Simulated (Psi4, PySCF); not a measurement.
Input for PySCF:
```python
from pyscf import gto, scf, dft

mol = gto.Mole()
mol.atom = '''
    Ga    1.40220000    0.01000000    0.01130000
    Ga   -1.41560000    0.01510000   -0.01860000
    H    -0.01080000    1.25940000   -0.00460000
    C     2.17890000   -0.00330000    1.88790000
    H     2.08550000   -0.99680000    2.33800000
    H     1.64900000    0.71030000    2.52730000
    H     3.23910000    0.26650000    1.88230000
    C     2.18010000   -0.00110000   -1.85930000
    H     2.59870000   -0.98350000   -2.10350000
    H     2.97740000    0.74120000   -1.97210000
    H     1.39360000    0.22480000   -2.58700000
    H    -0.01060000   -1.22040000   -0.02160000
    C    -2.15770000   -0.00350000    1.86600000
    H    -2.73730000   -0.91130000    2.06010000
    H    -2.80870000    0.85650000    2.05360000
    H    -1.32680000    0.03160000    2.57830000
    C    -2.19940000    0.00450000   -1.88880000
    H    -2.39890000   -1.02090000   -2.21870000
    H    -1.49800000    0.45930000   -2.59630000
    H    -3.14070000    0.56170000   -1.93430000
'''
mol.basis = '6-31g*'
mol.verbose = 4
mol.build()

mf = dft.RKS(mol)
mf.xc = 'blyp'
mf.grids.atom_grid = (99, 590)
mf.grids.prune = None
mf.kernel()
```

Convert this to an input for Psi4.

One answer among several that fit: 
```
memory 2 GB

molecule mol {
0 1
  Ga    1.402200    0.010000    0.011300
  Ga   -1.415600    0.015100   -0.018600
  H    -0.010800    1.259400   -0.004600
  C     2.178900   -0.003300    1.887900
  H     2.085500   -0.996800    2.338000
  H     1.649000    0.710300    2.527300
  H     3.239100    0.266500    1.882300
  C     2.180100   -0.001100   -1.859300
  H     2.598700   -0.983500   -2.103500
  H     2.977400    0.741200   -1.972100
  H     1.393600    0.224800   -2.587000
  H    -0.010600   -1.220400   -0.021600
  C    -2.157700   -0.003500    1.866000
  H    -2.737300   -0.911300    2.060100
  H    -2.808700    0.856500    2.053600
  H    -1.326800    0.031600    2.578300
  C    -2.199400    0.004500   -1.888800
  H    -2.398900   -1.020900   -2.218700
  H    -1.498000    0.459300   -2.596300
  H    -3.140700    0.561700   -1.934300
}

set basis 6-31g*
set reference rks
set scf_type pk
set puream true
set d_convergence 1e-8
set dft_radial_points 99
set dft_spherical_points 590

energy('blyp')
print_variables()
```

Both were run: PySCF gave -4010.007735 Eh and Psi4 -4010.007732 Eh, 0.003 mEh apart.
